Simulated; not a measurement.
Harmonic frequencies (cm⁻¹) at PBE0-D4/def2-TZVP from the program: 27, 95, 139, 207, 218, 279, 468, 523, 535, 577, 669, 775, 795, 845, 885, 909, 926, 1134, 1209, 2239, 2253, 2568, 2651, 2707.

Each molecule was computed in one conformer, which needn't be the lowest.

Problem. Which molecule is it?
A. `[CH3][AlH][CH2]S`
B. `[CH3][Al]1[CH2][Zn]1`
C. `BC(=[Se])[SiH2]S`
D. `CC(F)[TeH]`

Solution. C.

Wall times of runs on species here: PBE0-D4/def2-TZVP vibrational analysis (4 runs), 1.8 to 3.6 min each. They ran on 2 to 4 threads of various AMD EPYC and Arm Neoverse processors. Shared hosts; development build.
